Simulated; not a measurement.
Reactions of ClFH$_{4}$O$_{4}$W (`[OH][W]([OH])([OH])([OH])([F])[Cl]`).

Computed with an electronic-structure code on PBE0-D4/def2-TZVP structures; ΔE is electronic, products minus reactants. CCSD(T)/CBS adds triple-zeta CCSD(T) − MP2 to the extrapolated MP2 energy (def2 sets, frozen cores). This one scheme is used for every species. DFT in def2-TZVPP. B3LYP here is the variant with VWN-RPA as its local correlation; programs differ in this. def2 core potentials past Kr. For Cd, Sn, W outer-core shells are correlated without core-valence functions, which leaves a few kJ/mol of doubt a bond. Each species was taken in one conformer, which may not be the lowest.

| reaction | LDA (SPW92) (kJ/mol) | ωB97M-V (kJ/mol) | B3LYP-D4 (kJ/mol) | RPA@PBE/def2-TZVPP (kJ/mol) | CCSD(T)/CBS(def2) (kJ/mol) |
| --- | --- | --- | --- | --- | --- |
| `[OH][W]([OH])([OH])([OH])([F])[Cl]` + H–F → `[OH][W]([OH])([OH])([F])([F])[Cl]` + H₂O | -21 | -26 | -26 | -21 | -17 |
| `[OH][W]([OH])([OH])([OH])([F])[Cl]` + HCl → `[OH][W]([OH])([OH])([F])([Cl])[Cl]` + H₂O | 7 | 10 | 3 | 10 | 5 |
| `[OH][W]([OH])([OH])([OH])([F])[Cl]` + `C[O][Cd][Cl]` → `[OH][W]([OH])([OH])([F])([Cl])[Cl]` + `C[O][Cd][OH]` | 112 | 129 | 117 | 111 | 124 |
| `[OH][W]([OH])([OH])([OH])([F])[Cl]` + H₂O → `[OH][W]([OH])([OH])([OH])([OH])[F]` + HCl | 20 | 19 | 21 | 11 | 24 |
| `[OH][W]([OH])([OH])([OH])([F])[Cl]` + CH₃OH → `C[O][W]([OH])([OH])([OH])([OH])[Cl]` + H–F | 15 | 23 | 18 | 9 | 8 |
| `[OH][W]([OH])([OH])([OH])([F])[Cl]` + `O[Si](O)(Cl)Cl` → `[OH][W]([OH])([OH])([OH])([OH])[F]` + `O[Si](Cl)(Cl)Cl` | 38 | 36 | 39 | 34 | 39 |
| `[OH][W]([OH])([OH])([OH])([F])[Cl]` + HCl → `[OH][W]([OH])([OH])([OH])([Cl])[Cl]` + H–F | 28 | 33 | 30 | 29 | 19 |
| `[OH][W]([OH])([OH])([OH])([F])[Cl]` + `C[O][Sn][NH2]` → `C[O][W]([OH])([OH])([OH])([OH])[Cl]` + `[NH2][Sn][F]` | -26 | -26 | -29 | -31 | -33 |
| `[OH][W]([OH])([OH])([OH])([F])[Cl]` + `F[Si]S` → `[OH][W]([OH])([OH])([F])([F])[Cl]` + `O[Si]S` | 12 | 13 | 12 | 16 | 19 |

Largest T1 diagnostic: 0.022, for `[OH][W]([OH])([OH])([OH])([Cl])[Cl]`.

Wall times of runs on species here (2 to 15 atoms): PBE0-D4/def2-TZVPP single point (18 runs), 0.15 to 18 s each on 2 to 4 threads, plus one NVIDIA H100 GPU for 4 of the runs; PBE0-D4/def2-TZVP vibrational analysis (18 runs), 0.8 s to 6.1 min each on 2 to 4 threads, plus one NVIDIA H100 GPU for 6 of the runs. They ran on AMD EPYC 7R13 or Arm Neoverse V2 (where recorded). Some hosts and some GPUs were shared with other jobs. The program was a development build.
